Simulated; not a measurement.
Ideal-gas functions of `B[O][GeH2][F]` at 400 K and 1 bar, from a frequency run at PBE0-D4/def2-TZVP.

Molar mass 122.45 g/mol, point group C1 (symmetry number 1), electronic degeneracy 1, moments of inertia 48.916, 150.312, 177.507 u Å². Harmonic wavenumbers (cm⁻¹, unscaled): 47, 210, 224, 330, 583, 631, 654, 714, 803, 849, 1023, 1056, 1212, 1378, 2194, 2223, 2524, 2629.

Use S(trans) = R[1.5 ln M + 2.5 ln T − 1.1517]; rotational temperatures θ = 24.2544 K / I; S(rot) = R[ln(√π/σ · √(T³/θAθBθC)) + 1.5]; for each mode x = 1.438777 ν̃/T, S = R[x/(eˣ − 1) − ln(1 − e⁻ˣ)] and H = RT x/(eˣ − 1); 1 cm⁻¹ = 0.0119627 kJ/mol; R = 8.31446 J/(mol·K).

Q: By hand: the entropy, in J/(mol·K).

A: Translation 174.9. Rotation: θ = 0.4958, 0.1614, 0.1366 K, giving 110.7. Vibration, mode by mode: 23.10, 10.84, 10.33, 7.36, 3.53, 3.08, 2.89, 2.44, 1.89, 1.66, 1.00, 0.91, 0.58, 0.35, 0.03, 0.03, 0.01, 0.01, in all 70.0. Electronic 0.0. Sum 355.6 J/(mol·K).

Q: By hand: H − E and G − E in kJ/mol, counted from the electronic energy.

A: Zero-point energy ½ × 19284 × 0.0119627 = 115.3; thermal vibration 14.6; translation, rotation and pV give 4 RT = 13.3. H − E = 143.2 kJ/mol, and G − E = 143.2 − 400 × 355.6/1000 = 1.0 kJ/mol.

Vibration gives 20 % of the entropy, 23.1 J/(mol·K) of it from the mode under 150 cm⁻¹: soft modes count most, and the harmonic formula is weakest for them. The sum counts one conformer and one mirror image; others add a mixing term.

Wall-clock times of runs on this molecule (8 atoms): PBE0-D4/def2-TZVP relaxation, 57 s; PBE0-D4/def2-TZVP vibrational analysis, 2 min. They ran on 2 threads of Arm Neoverse V1. The hosts were shared, and the program was a development build.
